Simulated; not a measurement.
Task: The mean radii <r> (bohr) of the occupied orbitals of an atom or ion are listed with their occupations. Calculated with a radial shooting solver on a logarithmic mesh with Libxc functionals: Dirac Kohn-Sham, PBE, spin-unpolarised, spherical densities, point nucleus.

| orbital | occ. | <r> |
|---|---|---|
| 1s1/2 | 2 | 0.01364 |
| 2s1/2 | 2 | 0.05649 |
| 2p1/2 | 2 | 0.04576 |
| 2p3/2 | 4 | 0.05599 |
| 3s1/2 | 2 | 0.1471 |
| 3p1/2 | 2 | 0.1382 |
| 3p3/2 | 4 | 0.1566 |
| 3d3/2 | 4 | 0.1351 |
| 3d5/2 | 6 | 0.1405 |
| 4s1/2 | 2 | 0.3199 |
| 4p1/2 | 2 | 0.3183 |
| 4p3/2 | 4 | 0.3548 |
| 4d3/2 | 4 | 0.3516 |
| 4d5/2 | 6 | 0.3626 |
| 4f5/2 | 6 | 0.3521 |
| 4f7/2 | 8 | 0.3575 |
| 5s1/2 | 2 | 0.6677 |
| 5p1/2 | 2 | 0.6951 |
| 5p3/2 | 4 | 0.7742 |
| 5d3/2 | 4 | 0.8686 |
| 5d5/2 | 6 | 0.8968 |
| 6s1/2 | 2 | 1.469 |
| 6p1/2 | 2 | 1.634 |
| 6p3/2 | 4 | 1.848 |
| 5f5/2 | 3 | 1.404 |

Name the element and its charge. Open shells, if any, fill j = l - 1/2 first.

Result: Z = 92, uranium, charge +3: U3+ in [Rn] 5f3. The 1s radius gives Z: for a bare nucleus <r> = (2 gamma + 1)/(2Z) with gamma = sqrt(1 - (Z/c)^2), 0.01349 bohr for Z = 92, and screening makes it slightly larger (0.01364 here). The occupations add up to 89, and the charge is Z minus that.

Cost: the calculation behind this took 0.3 s of wall time on one thread (processor not recorded).
